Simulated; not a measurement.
`BOC(=C)[SiH3]` + `BS` → `BSC(=C)[SiH3]` + `BO`  (substitution at a C–O bond)

Gas-phase electronic energies from the program, PBE0-D4/def2-TZVP geometries. CCSD(T)/CBS adds triple-zeta CCSD(T) − MP2 to the extrapolated MP2 energy (def2 sets, frozen cores). This one scheme is used for every species. DFT in def2-TZVPP. B3LYP here is the variant with VWN-RPA as its local correlation; programs differ in this. Each species was taken in one conformer, which may not be the lowest.

Question: Is it downhill or uphill in electronic energy at CCSD(T)/CBS, and by how much? (Best estimate.)

Answer: The calculation gave: Downhill: ΔE = -43.7 kJ/mol.

Question: What do these levels give: B3LYP-D4, ωB97M-V, PBE0, MP2/def2-TZVPP, CCSD/def2-TZVPP, MP2/def2-QZVPP? (An estimate is asked.)

Answer: Computed: B3LYP-D4 -37.1, ωB97M-V -36.5, PBE0 -37.5, MP2/def2-TZVPP -50.6, CCSD/def2-TZVPP -36.6, MP2/def2-QZVPP -52.8 kJ/mol.

Largest T1 diagnostic among the species: 0.015.

The D4 term adds −6.2 kJ/mol with B3LYP and −3.3 kJ/mol with PBE0; it sums over pairs of atoms, weighted by their polarisabilities, and B3LYP, whose exchange is more repulsive, gets the larger term. In def2-TZVPP, CCSD(T) changes the Hartree–Fock value by −14.7 kJ/mol (the triples alone add −3.1 kJ/mol) and MP2 changes it by −25.5 kJ/mol.

Wall times of runs on species here (5 to 12 atoms): PBE0-D4/def2-TZVPP single point (4 runs), 0.55 to 4.2 s each; CCSD(T)/def2-TZVPP single point (4 runs), 1.5 s to 3.3 min each. They ran on 2 to 4 threads of various AMD EPYC and Arm Neoverse processors (where recorded). Some hosts were shared, so the times are rough. The program was a development build.
